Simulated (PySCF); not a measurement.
(F2In-mu-Cl)2: computed shieldings and shifts

(F2In-mu-Cl)2, Cl2F4In2, point group C2h.

Geometry (Å), atoms numbered from 1 in this order:
```xyz
8

In   -0.823   -0.471    1.508
F    -1.558   -2.261    1.555
F    -0.863    0.888    2.884
Cl    1.547   -0.563    0.670
In    0.858    0.450   -1.529
F     0.894   -0.914   -2.901
F     1.593    2.240   -1.579
Cl   -1.510    0.545   -0.692
```

GIAO calculations in PySCF 2.14.0 with density-fitted response routines on the PBE0-D3(BJ)/def2-SVP structure: isolated species, scalar relativity only through the core potential, equivalent atoms averaged; basis pcSseg-1 (def2-TZVP on In).

Task: Give the isotropic shieldings (ppm) with KT2, PBE0.

Result: 
| atoms | environment | KT2 | PBE0 |
| --- | --- | --- | --- |
| Cl4/Cl8 | chlorine bonded to 2 In | 799 | 863 |
| F2/F3/F6/F7 | fluorine bonded to In | 298.4 | 355.0 |
| HOMO–LUMO gap (eV) | – | 4.72 | 7.26 |

Task: And the chemical shifts, against references computed in the same way?

Result: 
```json
{"atoms": "Cl4/Cl8", "nucleus, reference": "³⁵Cl, HCl", "KT2": "144", "PBE0": "81"}
{"atoms": "F2/F3/F6/F7", "nucleus, reference": "¹⁹F, CFCl3", "KT2": "-159.8", "PBE0": "-177.7"}
```

Task: Which part of the shielding of Cl4/Cl8 depends on the functional?

Result: Diamagnetic: KT2 1151, PBE0 1149 ppm; paramagnetic: KT2 -352, PBE0 -286 ppm. The diamagnetic part, set mainly by inner electrons, hardly moves; the paramagnetic part goes with low-lying magnetically allowed excitations and carries the spread.

In is described by an effective core potential, so it has no shielding of its own here; spin–orbit effects on the atoms bonded to it, which can be large, are absent, and the values of these neighbours are rough. Unscaled 19F shifts against computed CFCl3 carry errors that often reach 10 to 50 ppm.

Wall-clock times with 8 atoms in the input: KT2/pcSseg-1 In:def2-TZVP NMR shielding, 55 s; PBE0/pcSseg-1 In:def2-TZVP NMR shielding, 78 s. They ran on one thread of Arm Neoverse V1. Each time covers all that its run computed. The hosts were shared, so the times are rough.
